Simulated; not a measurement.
The numbers below are computed, except where a source is named.
Cn, 112 electrons, occupied as [Rn] 5f14 6d10 7s2 (a chosen configuration; the ground configuration is not known).

Level of theory: Dirac Kohn-Sham, PBE, spin-unpolarised, spherical densities, finite nucleus; Fermi nuclear charge, rms radius 6.07 fm (estimated from 0.836 A^(1/3) + 0.57 fm) (a radial shooting solver on a logarithmic mesh with Libxc functionals).

Energy parts (hartree):
part                        energy
total                  -47355.9988
kinetic                 67576.5992
electron-nucleus      -131135.7096
Hartree                 16906.3826
exchange-correlation     -703.2710

Orbitals (lengths in bohr, moments of r in powers of bohr; <r^-3> diverges for s and p1/2; r(max) is where P^2 peaks):
orbital  occ.  eigenvalue (hartree)  <r^-3>      <r^2>    r(max)   <1/r>  small-component weight
1s1/2       2             -7031.426       -  0.0001411  0.005281   185.8                2.06e-01
2s1/2       2             -1428.177       -   0.002001   0.03464   49.81                5.08e-02
2p1/2       2             -1392.883       -   0.001285   0.02255   50.57                5.16e-02
2p3/2       4             -994.4984   74110   0.002433   0.03458   28.75                3.89e-02
3s1/2       2             -382.2539       -    0.01324   0.09979   17.44                1.79e-02
3p1/2       2             -364.5989       -    0.01153   0.09065   17.52                1.80e-02
3p3/2       4             -268.3433   20150    0.01750    0.1139   11.72                1.42e-02
3d3/2       4             -240.2670    3651    0.01281   0.08610   11.62                1.41e-02
3d5/2       6             -223.8156    2428    0.01432   0.09178   10.76                1.33e-02
4s1/2       2             -108.8798       -    0.05958    0.2211   7.409                6.96e-03
4p1/2       2             -100.1681       -    0.05769    0.2152   7.347                6.89e-03
4p3/2       4             -72.77056    5906    0.08175    0.2578   5.376                5.44e-03
4d3/2       4             -59.12773    1047    0.07759    0.2438   5.208                5.21e-03
4d5/2       6             -54.70140   670.9    0.08442    0.2547   4.900                4.91e-03
4f5/2       6             -36.79759   182.5    0.07232    0.2082   4.686                4.55e-03
4f7/2       8             -35.49640   165.2    0.07532    0.2128   4.572                4.43e-03
5s1/2       2             -28.02286       -     0.2308    0.4407   3.418                2.63e-03
5p1/2       2             -24.11926       -     0.2391    0.4444   3.320                2.53e-03
5p3/2       4             -16.29363    1679     0.3355    0.5245   2.556                1.93e-03
5d3/2       4             -10.58469   268.7     0.3790    0.5421   2.353                1.69e-03
5d5/2       6              -9.47669   168.4     0.4132    0.5647   2.226                1.57e-03
5f5/2       6              -2.75989   33.72     0.5751    0.6082   1.851                1.14e-03
5f7/2       8              -2.52784   29.95     0.6036    0.6206   1.802                1.09e-03
6s1/2       2              -4.93931       -     0.9656    0.8750   1.514                7.76e-04
6p1/2       2              -3.53780       -      1.106    0.9184   1.402                6.81e-04
6p3/2       4              -1.92830   319.3      1.704     1.114   1.068                4.49e-04
6d3/2       4              -0.37314   30.07      3.240     1.347  0.7849                2.45e-04
6d5/2       6              -0.25654   16.84      3.940     1.435  0.7155                2.05e-04
7s1/2       2              -0.34267       -      6.904     2.076  0.5228                1.06e-04

The highest occupied level is 6d5/2 at -6.981 eV. The density falls to 0.001 e/bohr^3 at r = 4.31 bohr. Summed over all electrons, <r^2> = 78.61 bohr^2, which gives a Langevin (diamagnetic) susceptibility term of -62.3 x 10^-6 cm^3/mol. The electron density at the nucleus is 3.499e+07 e/bohr^3.

The calculation behind this took 0.28 s on one thread (processor not recorded).
